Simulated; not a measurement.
Species: the actinium ion Ac3+. Configuration: [Rn] (the NIST ground configuration). Calculated with a radial shooting solver on a logarithmic mesh with Libxc functionals: scalar-relativistic Kohn-Sham, PBE, spin-polarised, spherical densities, point nucleus.

Unscreened Slater integrals over Kohn-Sham orbitals (hartree). They are taken over the spin-up orbitals.

F0(6p,6p): 0.46797
F2(6p,6p): 0.25752
F0(6p,6s): 0.50784
G1(6p,6s): 0.32038
F0(6p,5d): 0.56847
F2(6p,5d): 0.19210
G1(6p,5d): 0.060278
G3(6p,5d): 0.056614
F0(6p,5p): 0.58178
F2(6p,5p): 0.16248
G0(6p,5p): 0.028076
G2(6p,5p): 0.038678
F0(6s,6s): 0.56598
F0(6s,5d): 0.66503
G2(6s,5d): 0.12044
F0(6s,5p): 0.68582
G1(6s,5p): 0.059436
F0(5d,5d): 0.93685
F2(5d,5d): 0.49696
F4(5d,5d): 0.33752
F0(5d,5p): 1.0128
F2(5d,5p): 0.52772
G1(5d,5p): 0.65541
G3(5d,5p): 0.41268
F0(5p,5p): 1.1158
F2(5p,5p): 0.60312

Cost: the run behind this took 0.51 s on one thread (processor not recorded).
